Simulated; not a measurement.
The magnesium ion Mg+, configuration [Ne] 3s(up 1, down 0).

All-electron calculation, scalar-relativistic Kohn-Sham, r2SCAN, spin-polarised, spherical densities, finite nucleus; meta-GGA in the generalised Kohn-Sham scheme; Fermi nuclear charge, rms radius 3.057 fm. Program: a radial shooting solver on a logarithmic mesh with Libxc functionals.

Energy parts (hartree):
| part | energy |
|---|---|
| total | -200.09952 |
| kinetic | 200.36116 |
| electron-nucleus | -476.48297 |
| Hartree | 92.30140 |
| exchange-correlation | -16.27911 |

Orbitals (lengths in bohr, moments of r in powers of bohr):
| orbital | occ. | eigenvalue (hartree) | <r> |
|---|---|---|---|
| 1s up | 1 | -46.96470 | 0.1306 |
| 1s down | 1 | -46.96158 | 0.1306 |
| 2s up | 1 | -3.37817 | 0.6935 |
| 2s down | 1 | -3.37503 | 0.6943 |
| 2p up | 3 | -2.09633 | 0.6863 |
| 2p down | 3 | -2.09147 | 0.6846 |
| 3s up | 1 | -0.44365 | 2.780 |

The highest occupied level is 3s up at -12.072 eV. The electron density at the nucleus is 1160 e/bohr^3 (large components only). The density falls to 0.001 e/bohr^3 at r = 3.81 bohr. The spin density at the nucleus is 2.353 e/bohr^3 (1s 0.078, 2s 0.086, 3s 2.189). Spin moment in Bohr magnetons: 1.

Timing: the calculation behind this took 0.12 s (wall time) on one thread (processor not recorded).
